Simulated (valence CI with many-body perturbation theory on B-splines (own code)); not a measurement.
Db41+: magnetic and hyperfine properties of the levels

Calculated by valence CI with perturbative core correlation (CI+MBPT): four valence electrons over a frozen Dirac-Fock core [Kr] 4d10 4f14, radial functions for each j: 11 s, 11 p, 9 d, 7 f, 5 g, 2 h, 1 i, with the one-electron correlation potential Σ1, the two-electron term Σ2, the three-electron term Σ3, Breit, model QED; selected CI, second order for the rest (own B-spline code, finite nucleus).

The last digits are not significant, and no measured levels were compared; by estimate large intervals hold to a few tenths of a per cent, small ones and those within an open d or f shell to about a per cent. The list stops below the first excitations out of the core. The start configuration was taken from a lighter ion of the sequence.

A/g_I is the dipole constant over the nuclear g factor μ/I (μ in nuclear magnetons, uniformly magnetised nucleus), B/Q the quadrupole constant per barn. Both hold the static response of the core; the bare values leave it out. Large factors of s and p1/2 electrons are usually good to 5 to 10 %; those of open d and f shells near neutrality can be off by tens of per cent, and small factors of p3/2, d and f electrons come from cancelling terms and can be off by a factor of two or in sign, in half-filled shells by more. B is blank for J = 1/2, where it vanishes, and for nearly pure S terms. Energies count from the lowest level. Levels with J = 0 are left out.

Levels are named by their leading jj configuration (3d3/2^4 stands for four electrons in 3d with j = 3/2), which in mixed levels can hold well under half, so a name can repeat and another be missing.

```csv
Level,E (eV),g,A/g_I (MHz),A/g_I bare,B/Q (MHz/b),B/Q bare
(5s^2 5p1/2 5p3/2) J=1,169.83,1.497,-270000,-264000,72000,68800
(5s^2 5p1/2 5p3/2) J=2,173.04,1.169,387000,372000,134000,128000
(5s 5p1/2^2 5p3/2) J=2,265.47,1.524,936000,900000,137000,130000
(5s 5p1/2^2 5p3/2) J=1,276.22,1.121,-807000,-781000,84700,81000
```

Run time: the run behind this needed 82 s on one thread of Arm Neoverse V2. The host was shared, so the time is rough.
